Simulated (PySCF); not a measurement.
Isomers of C5H8O2Si.

All values: B3LYP/def2-SVPD (PySCF) at GFN2-xTB geometries, gas phase, one conformer each. Core orbitals are frozen in the response; Δα² is half the sum of the squared differences of the principal polarisabilities.

Question: Rank by mean static polarisability, lowest first.
A. `[OH:1][Si@@:2]1([CH:3]2[CH2:4][CH2:5]2)[CH:6]=[CH:7][O:8]1` with H–O1–Si2–C3 164°, O1–Si2–C3–C4 -23°
B. `[CH3:1][C:2]#[C:3][C:4](=[O:5])[CH2:6][SiH2:7][OH:8]` with C3–C4–C6–Si7 112°, C4–C6–Si7–O8 45°, C6–Si7–O8–H -16°
C. `[CH3:1][c:2]1[o:3][cH:4][cH:5][c:6]1[SiH2:7][OH:8]` with C5–C6–Si7–O8 -151°, C6–Si7–O8–H 59°

Answer: A (12.40 Å³), C (13.16 Å³), B (14.10 Å³).

All values together:

```tsv
SMILES	μ (D)	HOMO (eV)	LUMO (eV)	α (Å³)	Δα (Å³)
O[Si@@]1(C2CC2)C=CO1	0.80	-6.41	-0.38	12.40	4.12
Cc1cc([SiH2]O)co1	1.85	-6.31	-0.34	13.33	6.63
Cc1occc1[SiH2]O	1.22	-6.30	-0.49	13.16	5.22
CC#CC(=O)C[SiH2]O	4.69	-7.60	-2.05	14.10	8.40
```

Conformers: `[OH:1][Si@@:2]1([CH:3]2[CH2:4][CH2:5]2)[CH:6]=[CH:7][O:8]1` with H–O1–Si2–C3 164°, O1–Si2–C3–C4 -23°; `[CH3:1][c:2]1[cH:3][c:4]([SiH2:5][OH:6])[cH:7][o:8]1` with C3–C4–Si5–O6 166°, C4–Si5–O6–H -56°; `[CH3:1][c:2]1[o:3][cH:4][cH:5][c:6]1[SiH2:7][OH:8]` with C5–C6–Si7–O8 -151°, C6–Si7–O8–H 59°; `[CH3:1][C:2]#[C:3][C:4](=[O:5])[CH2:6][SiH2:7][OH:8]` with C3–C4–C6–Si7 112°, C4–C6–Si7–O8 45°, C6–Si7–O8–H -16°.

Run times: 4 timed runs behind this (TDDFT B3LYP/def2-SVPD; inputs of 16 atoms) needed 63 s to 1.7 min of wall time each, on one thread of Arm Neoverse N1 or Arm Neoverse V1. The hosts were shared with other jobs.
